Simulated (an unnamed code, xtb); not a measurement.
## Two isomers of C7H3N

Structure a is `C=C=C=CC#CC#N`, a singlet and structure b is `C#CC#CC(=C)C#N`, a singlet. Both are isolated molecules in the gas phase, relaxed with PBE0-D3(BJ)/def2-SVP.

a (Å):

```yaml
atoms:
  - { symbol: C, position_ang: [-2.6977, 2.5472, -3.2960] }
  - { symbol: C, position_ang: [-1.6487, 1.8324, -2.9341] }
  - { symbol: C, position_ang: [-0.6431, 1.1434, -2.5865] }
  - { symbol: C, position_ang: [0.4182, 0.4243, -2.2196] }
  - { symbol: C, position_ang: [0.4149, -0.9850, -2.1584] }
  - { symbol: C, position_ang: [0.4431, -2.2042, -2.0951] }
  - { symbol: C, position_ang: [0.4668, -3.5733, -2.0260] }
  - { symbol: N, position_ang: [0.4891, -4.7357, -1.9666] }
  - { symbol: H, position_ang: [-2.6524, 3.6404, -3.3331] }
  - { symbol: H, position_ang: [-3.6421, 2.0651, -3.5688] }
  - { symbol: H, position_ang: [1.3521, 0.9347, -1.9469] }
```

b (Å):

```json
{"atom": "C", "x (Å)": "-1.8438", "y (Å)": "1.9411", "z (Å)": "-5.7578"}
{"atom": "C", "x (Å)": "-1.4995", "y (Å)": "1.3571", "z (Å)": "-4.7472"}
{"atom": "C", "x (Å)": "-1.1139", "y (Å)": "0.7005", "z (Å)": "-3.6109"}
{"atom": "C", "x (Å)": "-0.7629", "y (Å)": "0.1163", "z (Å)": "-2.5988"}
{"atom": "C", "x (Å)": "-0.3805", "y (Å)": "-0.5720", "z (Å)": "-1.4117"}
{"atom": "C", "x (Å)": "0.9011", "y (Å)": "-0.6943", "z (Å)": "-1.0045"}
{"atom": "C", "x (Å)": "-1.4459", "y (Å)": "-1.1529", "z (Å)": "-0.6343"}
{"atom": "N", "x (Å)": "-2.3029", "y (Å)": "-1.6194", "z (Å)": "-0.0099"}
{"atom": "H", "x (Å)": "-2.1499", "y (Å)": "2.4565", "z (Å)": "-6.6500"}
{"atom": "H", "x (Å)": "1.7098", "y (Å)": "-0.2553", "z (Å)": "-1.5912"}
{"atom": "H", "x (Å)": "1.1450", "y (Å)": "-1.2318", "z (Å)": "-0.0866"}
```

Quicker runs give these differences E(b) − E(a): GFN2-xTB −0.135 eV; HF/STO-3G −0.734 eV (at GFN2-xTB geometries); r2SCAN-D4/def2-SVP +0.021 eV (at GFN2-xTB geometries).

**Question.** Which of the two would you expect CCSD(T)/def2-SVP + ΔMP2/def2-TZVPP electronic energies to favour?

**Answer.** Structure b; the calculation gives E(b) − E(a) = −0.345 eV.

Level by level:

```json
{"level": "GFN2-xTB", "geometry": "GFN2-xTB", "E(b) − E(a) (eV)": "−0.135", "departure from the last row (eV)": "+0.210", "job, with rough time for the two": "optimisation"}
{"level": "HF/STO-3G", "geometry": "GFN2-xTB", "E(b) − E(a) (eV)": "−0.734", "departure from the last row (eV)": "−0.389", "job, with rough time for the two": "single point, 0.47 s"}
{"level": "r2SCAN-D4/def2-SVP", "geometry": "GFN2-xTB", "E(b) − E(a) (eV)": "+0.021", "departure from the last row (eV)": "+0.367", "job, with rough time for the two": "single point, 5.1 s"}
{"level": "PBE0-D3(BJ)/def2-SVP", "geometry": "PBE0-D3(BJ)/def2-SVP", "E(b) − E(a) (eV)": "−0.091", "departure from the last row (eV)": "+0.254", "job, with rough time for the two": "optimisation, 50 s"}
{"level": "HF/def2-SVP", "geometry": "PBE0-D3(BJ)/def2-SVP", "E(b) − E(a) (eV)": "−0.483", "departure from the last row (eV)": "−0.138", "job, with rough time for the two": "part of the CCSD(T) run"}
{"level": "MP2/def2-SVP", "geometry": "PBE0-D3(BJ)/def2-SVP", "E(b) − E(a) (eV)": "−0.481", "departure from the last row (eV)": "−0.136", "job, with rough time for the two": "part of the CCSD(T) run"}
{"level": "CCSD(T)/def2-SVP", "geometry": "PBE0-D3(BJ)/def2-SVP", "E(b) − E(a) (eV)": "−0.355", "departure from the last row (eV)": "−0.009", "job, with rough time for the two": "single point"}
{"level": "CCSD(T)/def2-SVP + ΔMP2/def2-TZVPP", "geometry": "PBE0-D3(BJ)/def2-SVP", "E(b) − E(a) (eV)": "−0.345", "departure from the last row (eV)": "", "job, with rough time for the two": "single point, 1.8 min"}
```

As drawn, b has 1 C≡C, 1 C–C in place of 2 C=C.

r2SCAN-D4/def2-SVP finds them nearly level. The largest departure from CCSD(T)/def2-SVP + ΔMP2/def2-TZVPP is that of HF/STO-3G, 0.389 eV. The last row adds to CCSD(T) the change of the MP2 difference between the two basis sets, here +0.009 eV.

With thermal terms from frequencies at re-optimised GFN2-xTB minima (ideal gas, soft modes damped towards free rotors, one conformer each, 298.15 K, 1 atm): the zero-point term adds +0.016 eV; ΔH is −0.332 and ΔG −0.326 eV.

The correlated steps freeze 8 core orbitals. Programs: unnamed code, xtb 6.7.1; the last row on 2 threads of Arm Neoverse V1 on a shared host.
